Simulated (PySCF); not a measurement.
Compound: C3H6Se.
Atom-mapped SMILES: `[SeH:1][CH:2]1[CH2:3][CH2:4]1`

Cartesian coordinates in Å at the PBE0-D3(BJ)/def2-SVP level; atoms count from 1:
```
atom  x, y, z in Å
Se1    1.5939   -1.2844   -0.6326
C2     0.2402   -0.4880    0.4770
C3    -1.1364   -0.3449   -0.1047
C4    -0.3083    0.8723    0.1667
H5     2.6860   -0.4053   -0.1815
H6     0.3025   -0.7782    1.5295
H7    -1.9848   -0.5653    0.5486
H8    -1.2843   -0.6360   -1.1484
H9     0.1117    1.4041   -0.6910
H10   -0.5748    1.5112    1.0136
```

A calculation gives these core lines: C 1s: 290.88 (area 2), 291.13 (area 1) eV.

Computed with PySCF 2.14.0, delta-SCF UKS SCAN, pcX-2 on the ionised atom, pcseg-1 elsewhere, spin-free X2C. The structure is a single PBE0-D3(BJ)/def2-SVP conformer in the gas phase; no vibrational or solvent corrections.

Problem. Which carbon gives which C 1s line?

Solution. 290.88 eV: C3/C4 (three-membered-ring carbon); 291.13 eV: C2 (sp3 carbon bound to selenium). Lowest listed C 1s: C3/C4, bonded to 2 C and 2 H. Highest, 0.25 eV above it: C2, bonded to Se, 2 C and H. Summing the Pauling electronegativity differences to the bonded atoms, each weighted by its formal bond order, gives -0.70 for the lowest site and -0.35 for the highest.

Bonded neighbours of each site: C2: Se, 2 C and H; C3/C4: 2 C and 2 H.

Problem. Give the binding energy of C 1s of C3/C4 in hartree and in kJ/mol.

Solution. 290.88 eV = 10.6896 Eh = 28066 kJ/mol.

Topologically equivalent atoms share the value of their first member; where this conformer doesn't relate them by symmetry, their own values could differ. No level of selenium is listed.

On one thread, Arm Neoverse V1, on a shared host, this took 11 s wall.
